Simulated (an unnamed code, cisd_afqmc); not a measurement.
System: GeH$_{4}$, charge 0, singlet. GeH4 (SMILES [GeH4]).
B3LYP-D3(BJ)/def2-TZVP minimum from the unnamed code:
```
Ge
H 1 1.5358
H 1 1.5358 2 109.47
H 1 1.5358 2 109.47 3 -120.00
H 1 1.5358 2 109.47 3 120.00
```

Atomisation energy term by term, kcal/mol (programs: unnamed code, cisd_afqmc). UHF or UKS for unpaired electrons; spin-orbit terms are left out. Cores are frozen in correlated methods (noble-gas shells, and filled d and f shells in the p block). No relativity. AFQMC is phaseless with a CISD trial state; ± is one standard error, without the phaseless bias. Outlying blocks are dropped, and bars are widened where a walk drifts. Over all cases where full CI ran beside it in this data, AFQMC minus full CI had a median of +0.1 mEh and passed +0.4 mEh in a tenth of the cases. CBS(X,Y): correlation extrapolated as X^-3, Hartree-Fock from the larger set (Q,5: extrapolated as (X+1)exp(-9√X)). A bracket is a step between two methods taken in the basis named. For partners of very few electrons the exact lower level stands in for a higher one.

```
term                                                basis  kcal/mol
-----------------------  --------------------------------  --------
Hartree-Fock                         CBS(cc-pVQZ,cc-pV5Z)    225.19
CCSD correlation                     CBS(cc-pVQZ,cc-pV5Z)     68.59
(T)                                  CBS(cc-pVQZ,cc-pV5Z)      1.28
CCSDT(Q) - CCSD(T)                                cc-pVQZ      0.15
CCSDTQ - CCSDT(Q)                                 cc-pVDZ      0.00
minus zero-point energy  B3LYP-D3(BJ)/def2-TZVP, harmonic    -18.49
sum: D0                                                       276.7
```

The step beyond CCSD(T) by other levels: CCSDTQ in cc-pVDZ 0.21; AFQMC/CISD in cc-pVDZ 0.31 ± 0.06; CCSDT(Q) in cc-pVDZ 0.21; CCSDT(Q) in cc-pVTZ 0.13 kcal/mol.
